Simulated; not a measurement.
Reactions of CH5BClNO (`NB(Cl)CO`).

Program: an electronic-structure code. Geometries: PBE0-D4/def2-TZVP. ΔE: electronic, gas phase. CCSD(T)/CBS is the MP2 limit (def2-TZVPP, def2-QZVPP) plus CCSD(T) − MP2 in def2-TZVPP, frozen cores. Small cases extrapolate CCSD(T) itself. Functionals use def2-TZVPP. For Br outer-core shells are correlated without core-valence functions, which leaves a few kJ/mol of doubt a bond. Scalar relativity is left out up to krypton. Each species was taken in one conformer, which may not be the lowest.

| reaction | CCSD/CBS(def2) (kcal/mol) | r2SCAN-D4 (kcal/mol) |
| --- | --- | --- |
| `NB(Cl)CO` + `OBS` → `OBSCO` + `NBCl` | 9.1 | 8.4 |
| `NB(Cl)CO` + H₂S → `NB(S)Cl` + CH₃OH | -11.4 | -12.2 |
| `NB(Cl)CO` + `BO` → `BOB(N)Cl` + CH₃OH | -21.5 | -20.8 |
| `NB(Cl)CO` + `[SH][AlH][Br]` → `O[CH2][Al]([SH])[Br]` + `NBCl` | 5.1 | 5.5 |

Problem. Give the CCSD(T)/CBS values in the same order. (Estimate.)

Solution. The calculation gave: 8.6, -11.6, -20.8, 5.0 kcal/mol.

Largest T1 diagnostic: 0.014, for `BO`.

Extrapolated directly: `NB(Cl)CO` + H₂S → `NB(S)Cl` + CH₃OH.

Wall times of runs on species here (3 to 10 atoms): PBE0-D4/def2-TZVPP single point (11 runs), 0.25 to 3.7 s each; PBE0-D4/def2-TZVP vibrational analysis (9 runs), 2.9 s to 2.3 min each. They ran on 2 to 4 threads of AMD EPYC 7R13 or Arm Neoverse V2 (where recorded). Some hosts were shared, and the program was a development build.
